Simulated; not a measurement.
Values are calculated unless marked as measured or tabulated.
All-electron atom: Cu V in [Ar] 3d5 4p2 (not the ground configuration).

Level of theory: Dirac Kohn-Sham, BLYP, spin-unpolarised, spherical densities, point nucleus; open shells fill j = l - 1/2 first (a radial shooting solver on a logarithmic mesh with Libxc functionals).

Energy parts (hartree):
| part | energy |
|---|---|
| total | -1647.69635 |
| kinetic | 1676.84481 |
| electron-nucleus | -3887.84514 |
| Hartree | 627.93270 |
| exchange-correlation | -64.62871 |

Orbitals (lengths in bohr, moments of r in powers of bohr; <r^-3> diverges for s and p1/2):
| orbital | occ. | eigenvalue (hartree) | <r^-3> | <r^4> | small-component weight |
|---|---|---|---|---|---|
| 1s1/2 | 2 | -328.8363 | - | 0.00003439 | 1.09e-02 |
| 2s1/2 | 2 | -42.74237 | - | 0.007394 | 2.07e-03 |
| 2p1/2 | 2 | -37.89661 | - | 0.005323 | 2.05e-03 |
| 2p3/2 | 4 | -37.14408 | 684.5 | 0.005616 | 2.02e-03 |
| 3s1/2 | 2 | -7.57167 | - | 0.4596 | 4.94e-04 |
| 3p1/2 | 2 | -6.04313 | - | 0.5467 | 4.54e-04 |
| 3p3/2 | 4 | -5.93632 | 97.91 | 0.5727 | 4.46e-04 |
| 3d3/2 | 4 | -3.39431 | 11.43 | 0.9198 | 3.55e-04 |
| 3d5/2 | 1 | -3.37903 | 11.20 | 0.9330 | 3.53e-04 |
| 4p1/2 | 2 | -1.66064 | - | 28.44 | 9.09e-05 |
| 4p3/2 | 0 | -1.64506 | 14.37 | 29.40 | 8.98e-05 |

The highest occupied level is 4p1/2 at -45.188 eV. The density falls to 0.001 e/bohr^3 at r = 3.39 bohr.

Cost: the run behind this took 0.13 s on one thread (processor not recorded).
